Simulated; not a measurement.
Calculated with an electronic-structure code (gas phase, PBE0-D4/def2-TZVP geometries, no zero-point term in ΔE). CCSD(T)/CBS adds triple-zeta CCSD(T) − MP2 to the extrapolated MP2 energy (def2 sets, frozen cores). One conformer a species, not always the lowest.

Consider the redistribution: `BNC(C)C` + `[AlH2][N]1C[SiH2]1` → `BN1C[SiH2]1` + `CC(C)[NH][AlH2]`.

`BNC(C)C`:

```xyz
15

B    -0.644    1.606   -1.499
N     0.168    0.732   -0.801
C    -0.227   -0.193    0.247
C     0.059   -1.629   -0.164
C     0.455    0.157    1.561
H    -1.815    1.640   -1.244
H    -0.155    2.307   -2.338
H     1.156    0.699   -1.009
H    -1.307   -0.068    0.366
H    -0.265   -2.328    0.610
H    -0.456   -1.876   -1.094
H     1.132   -1.779   -0.319
H     0.221    1.181    1.859
H     0.136   -0.519    2.358
H     1.543    0.070    1.467
```

`[AlH2][N]1C[SiH2]1`:

```xyz
10

Al    0.128    0.013   -1.982
N    -0.012   -0.038   -0.223
C     0.464    0.766    0.941
Si   -0.561   -0.715    1.250
H    -0.602   -1.133   -2.795
H     0.961    1.181   -2.655
H     1.538    0.746    1.119
H     0.039    1.765    1.028
H    -1.995   -0.600    1.597
H     0.040   -1.983    1.720
```

`BN1C[SiH2]1`:

Z-matrix (Å, degrees):
```
C
N 1 1.484
Si 1 1.837 2 61.0
H 1 1.088 2 115.1 3 -112.6
H 1 1.088 2 115.2 3 112.6
B 2 1.386 1 134.1 3 -179.9
H 3 1.478 1 121.2 2 -102.0
H 3 1.478 1 121.2 2 102.0
H 6 1.199 2 118.6 1 179.9
H 6 1.200 2 119.6 1 -0.0
```

`CC(C)[NH][AlH2]`:

Z-matrix (Å, degrees):
```
C
C 1 1.523
H 1 1.095 2 110.4
H 1 1.092 2 110.7 3 -119.5
H 1 1.093 2 111.4 3 119.7
C 2 1.523 1 111.0 3 -62.6
N 2 1.453 1 111.4 3 62.2
H 2 1.097 1 108.0 3 179.2
H 6 1.092 2 110.7 1 -178.0
H 6 1.095 2 110.4 1 62.5
H 6 1.093 2 111.3 1 -57.1
Al 7 1.768 2 128.7 1 117.5
H 7 1.012 2 111.3 1 -62.4
H 12 1.585 7 117.4 2 0.0
H 12 1.584 7 117.8 2 -180.0
```

```tsv
species	CCSD(T)/def2-TZVPP energy (Eh)
`BNC(C)C`	-199.60798
`[AlH2][N]1C[SiH2]1`	-627.34696
`BN1C[SiH2]1`	-410.13532
`CC(C)[NH][AlH2]`	-416.80786
```

(1) Work out ΔE.

(2) What do rigid-rotor, harmonic-oscillator terms from PBE0-D4/def2-TZVP frequencies (298.15 K, 1 bar) make of the CCSD(T)/CBS value? (Best estimate.)

Largest T1 diagnostic among the species: 0.014.

Results:

(1) ΔE = (-410.13532) + (-416.80786) − (-199.60798) − (-627.34696) = 0.01176 Eh = +0.32 eV. CCSD(T)/CBS gives +0.32 eV.

(2) The calculation gave: ΔZPE = -0.03 eV, ΔH = +0.29 eV, ΔS = -2 J/(mol·K), ΔG = +0.30 eV.

Leaving LDA and LC-ωPBE aside and taking each functional with its dispersion term where it has one, the values, not all of them listed here, spread over 0.06 eV, from BLYP-D4 to PBE-QIDH.

Wall times of runs on species here (10 to 15 atoms): BLYP-D4/def2-TZVPP single point (4 runs), 1.9 to 3.1 s each; LC-wPBE/def2-TZVPP single point (4 runs), 2.5 to 3.7 s each; PBE0-D4/def2-TZVPP single point (4 runs), 2.5 to 4.1 s each; PBE0-D4/def2-TZVP relaxation (4 runs), 14 to 40 s each; PBE0-D4/def2-TZVP vibrational analysis (4 runs), 1.9 to 4.3 min each; CCSD(T)/def2-TZVPP single point (4 runs), 42 s to 17 min each. They ran on 2 to 4 threads of various AMD EPYC, Arm Neoverse and Intel Xeon processors. The hosts were shared, and the program was a development build.
